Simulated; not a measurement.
Cn, 112 electrons, occupied as [Rn] 5f14 6d9.75 7s2 7d0.25 (fractional occupations, a model configuration).

Calculated with a radial shooting solver on a logarithmic mesh with Libxc functionals: Dirac Kohn-Sham, PBE, spin-unpolarised, spherical densities, finite nucleus; open shells fill j = l - 1/2 first; Fermi nuclear charge, rms radius 6.07 fm (estimated from 0.836 A^(1/3) + 0.57 fm).

Energy parts (Ry):
part                        energy
total                  -94711.8525
kinetic                135153.2695
electron-nucleus      -262252.6390
Hartree                 33793.8843
exchange-correlation    -1406.3673

Orbitals (lengths in bohr, moments of r in powers of bohr; r(max) is where P^2 peaks; r(90%) holds 90 % of the orbital's charge):
\begin{tabular}{lrrrrr}
orbital & occ. & eigenvalue (Ry) & <1/r> & r(max) & r(90%) \\ \hline
1s1/2 & 2 & -14063.02 & 185.8 & 0.005281 & 0.0187 \\
2s1/2 & 2 & -2856.524 & 49.81 & 0.03464 & 0.0652 \\
2p1/2 & 2 & -2785.936 & 50.57 & 0.02255 & 0.0548 \\
2p3/2 & 4 & -1989.167 & 28.75 & 0.03458 & 0.0728 \\
3s1/2 & 2 & -764.6782 & 17.44 & 0.09979 & 0.159 \\
3p1/2 & 2 & -729.3683 & 17.52 & 0.09065 & 0.151 \\
3p3/2 & 4 & -536.8570 & 11.72 & 0.1139 & 0.184 \\
3d3/2 & 4 & -480.7045 & 11.62 & 0.08610 & 0.163 \\
3d5/2 & 6 & -447.8016 & 10.76 & 0.09178 & 0.171 \\
4s1/2 & 2 & -217.9299 & 7.409 & 0.2211 & 0.329 \\
4p1/2 & 2 & -200.5066 & 7.347 & 0.2152 & 0.326 \\
4p3/2 & 4 & -145.7114 & 5.376 & 0.2578 & 0.387 \\
4d3/2 & 4 & -118.4258 & 5.208 & 0.2438 & 0.383 \\
4d5/2 & 6 & -109.5731 & 4.900 & 0.2547 & 0.399 \\
4f5/2 & 6 & -73.76551 & 4.686 & 0.2082 & 0.381 \\
4f7/2 & 8 & -71.16313 & 4.572 & 0.2128 & 0.388 \\
5s1/2 & 2 & -56.21595 & 3.418 & 0.4407 & 0.639 \\
5p1/2 & 2 & -48.40875 & 3.320 & 0.4444 & 0.654 \\
5p3/2 & 4 & -32.75747 & 2.556 & 0.5245 & 0.774 \\
5d3/2 & 4 & -21.33961 & 2.353 & 0.5421 & 0.833 \\
5d5/2 & 6 & -19.12362 & 2.226 & 0.5647 & 0.870 \\
6s1/2 & 2 & -10.04863 & 1.514 & 0.8750 & 1.31 \\
6p1/2 & 2 & -7.24522 & 1.402 & 0.9184 & 1.41 \\
5f5/2 & 6 & -5.68996 & 1.851 & 0.6082 & 1.06 \\
5f7/2 & 8 & -5.22583 & 1.802 & 0.6206 & 1.09 \\
6p3/2 & 4 & -4.02373 & 1.069 & 1.114 & 1.76 \\
6d3/2 & 4 & -0.90429 & 0.7899 & 1.345 & 2.50 \\
7s1/2 & 2 & -0.82152 & 0.5310 & 2.063 & 3.55 \\
6d5/2 & 5.75 & -0.66710 & 0.7228 & 1.432 & 2.76 \\
7d3/2 & 0.25 & -0.02021 & 0.04702 & 23.61 & 32.3 \\
\end{tabular}

The highest occupied level is 7d3/2 at -0.275 eV. The electron density at the nucleus is 3.499e+07 e/bohr^3. The density falls to 0.001 e/bohr^3 at r = 4.24 bohr. Summed over all electrons, <r^2> = 225.6 bohr^2, which gives a Langevin (diamagnetic) susceptibility term of -179 x 10^-6 cm^3/mol.

Empty levels of this run are not shown, since the potential may be unsettled where no density lies.

The calculation behind this took 0.84 s (wall time) on one thread (processor not recorded).
